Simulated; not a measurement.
Values are calculated unless marked as measured or tabulated.
Hs75+, 33 electrons, occupied as [Ar] 3d10 4s2 4p3. Code: a radial shooting solver on a logarithmic mesh with Libxc functionals. Model: Dirac Kohn-Sham, BLYP, spin-unpolarised, spherical densities, finite nucleus; open shells fill j = l - 1/2 first; Fermi nuclear charge, rms radius 5.97 fm (estimated from 0.836 A^(1/3) + 0.57 fm).

Spin-orbit splittings of the eigenvalues, e(l+1/2) - e(l-1/2), with zeta = 2 splitting/(2l+1) and mean radii in bohr:

2p: occ. 6; splitting (eV) 8865; zeta (eV) 5910; <r> j=l-1/2 0.03380; <r> j=l+1/2 0.04642
3p: occ. 6; splitting (eV) 2207; zeta (eV) 1472; <r> j=l-1/2 0.1039; <r> j=l+1/2 0.1250
3d: occ. 10; splitting (eV) 402.4; zeta (eV) 161.0; <r> j=l-1/2 0.1065; <r> j=l+1/2 0.1124
4p: occ. 3; splitting (eV) 781.0; zeta (eV) 520.7; <r> j=l-1/2 0.2178; <r> j=l+1/2 0.2477
4d: occ. 0; splitting (eV) 147.0; zeta (eV) 58.81; <r> j=l-1/2 0.2336; <r> j=l+1/2 0.2412
5p: occ. 0; splitting (eV) 355.8; zeta (eV) 237.2; <r> j=l-1/2 0.3750; <r> j=l+1/2 0.4153

Time and hardware: the run behind this took 0.09 s (wall time) on one thread (processor not recorded).
